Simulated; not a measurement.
## Extrapolating along a basis family

System: methanol (CH₄O), singlet, geometry from GFN2-xTB. Level: HF/cc-pVDZ. Sums are taken with unrounded values, so a last digit can differ.

Input for the program:
Input:
```yaml
crystal:
  periodic: [false, false, false]
  atoms:
    - {symbol: C, position_ang: [-0.05774864, 0.65750333, 0.00623833]}
    - {symbol: O, position_ang: [-0.03498085, -0.74857812, -0.00758921]}
    - {symbol: H, position_ang: [-1.10610419, 0.95010140, 0.00407242]}
    - {symbol: H, position_ang: [0.88017380, -1.04794998, -0.00613415]}
    - {symbol: H, position_ang: [0.42182552, 1.06188832, 0.90433371]}
    - {symbol: H, position_ang: [0.43044352, 1.07956523, -0.87898825]}
basis:
  gaussian:
    orbitals: cc-pVDZ
hamiltonian:
  xc: hf
```

The same job in three bases:

```
basis    X  SCF energy (Eh)
-------  -  ---------------
cc-pVDZ  2      -115.049293
cc-pVTZ  3      -115.089350
cc-pVQZ  4      -115.098879
```

Question: Estimate the basis-set limit.

Answer: For E(X) = E∞ + A exp(-bX) three points give E∞ = E3 - (E3 - E2)²/(E1 + E3 - 2 E2) = -115.098879 - (-0.009529)²/(0.030529) = -115.10185 Eh, so the largest basis still lies 3.0 mEh above this estimate. The second step gains 0.24 of the first. The exponential form is used since the steps shrink steadily here. These limits are estimates from the fitted forms, not computed values.
